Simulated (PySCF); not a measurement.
## A survey of 31P NMR shifts

Level of theory: geometry: GFN2-xTB, GIAO PBE0/pcSseg-1 shieldings, in PySCF 2.14 (single conformer, isolated molecule, rapidly exchanging positions averaged, non-relativistic Hamiltonian).

Shieldings were converted by a linear fit to measured shifts: 31P (scatter 18.1 ppm rms vs H3PO4, solution or neat liquid). A few per cent of atoms miss by over 2 rms, more outside the fitted compound classes.

Problem. Give the 31P shifts of `COC[P@H](=S)CP(C)C`.

Solution. 
```json
{"compound": "[CH3:1][O:2][CH2:3][P@H:4](=[S:5])[CH2:6][P:7]([CH3:8])[CH3:9]", "environment": "P4: phosphorus bonded to 2 C, S, H", "δ (ppm)": "13.6"}
{"compound": "[CH3:1][O:2][CH2:3][P@H:4](=[S:5])[CH2:6][P:7]([CH3:8])[CH3:9]", "environment": "P7: phosphorus bonded to 3 C", "δ (ppm)": "-43.7"}
```

Problem. Order these by 31P shift, lowest first.
A. C#Cc1pcc(C2CC2)s1
B. FP([SiH3])[SiH3]
C. COC(=O)c1occ(C(F)(F)F)p1
D. O=[P@@H]1C(F)=C1C(F)(F)F
E. CN(C)c1ccpc(F)c1

Solution. D (-68.9 ppm, phosphorus bonded to 2 C, O, H, in a 3-membered ring), E (87.3 ppm, phosphorus bonded to 2 C, in a 6-membered ring), B (143.1 ppm, phosphorus bonded to F, 2 Si), C (163.3 ppm, phosphorus bonded to 2 C, in a 5-membered ring), A (242.4 ppm, phosphorus bonded to 2 C, in a 5-membered ring).

Run times: 6 timed runs behind this (PBE0/pcSseg-1 NMR shielding; inputs of 10 to 23 atoms) took 13 s to 3 min of wall time each (median 45 s), on one thread of various Arm Neoverse and Intel Xeon processors (where recorded). Some hosts were shared, so the times are rough.
